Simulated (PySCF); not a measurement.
# Ionisation energy of Fm⁶⁶⁺ by level of theory

Fm⁶⁶⁺ [Ar] 3d10 4s2 4p4 [4p1/2^2 4p3/2^2, M_J = 2] → Fm⁶⁷⁺ [Ar] 3d10 4s2 4p3 [4p1/2^2 4p3/2^1, M_J = 3/2], as a difference of total energies. Calculation: PySCF 2.14, in an even-tempered Gaussian basis (15 s from 13 bohr⁻², ratio 2.8; 14 p from 17 bohr⁻², ratio 2.8; 8 d from 29 bohr⁻², ratio 2.8; 4 f from 70 bohr⁻², ratio 3); the two-component X2C-1e Hamiltonian. Correlated levels: [Ne] frozen; the 66 highest virtual spinors dropped. "Screened" scales the spin-orbit matrix elements by Boettger's factors to mimic the two-electron term; Breit and QED terms are absent.

```json
{"method": "GHF (spin-free)", "ionisation energy (eV)": "4863.4"}
{"method": "GMP2 (spin-free)", "ionisation energy (eV)": "4864.9"}
{"method": "GHF (screened spin-orbit)", "ionisation energy (eV)": "4748.9"}
{"method": "GMP2 (screened spin-orbit)", "ionisation energy (eV)": "4749.8"}
```

Breit and QED terms and the two-electron picture change are absent.

The spin-free rows relax to the high-spin LS determinant and lack the spin-orbit shift.

The labels give the starting determinants; with spin-orbit coupling the two ends relaxed to ⟨J²⟩ = 6.00, ⟨L²⟩ = 3.53, ⟨S²⟩ = 1.58 and ⟨J²⟩ = 3.75, ⟨L²⟩ = 2.81, ⟨S²⟩ = 1.63.

For comparison: 4760 ± 40 eV (theoretical estimate listed by NIST; NIST Atomic Spectra Database, ionization energies).
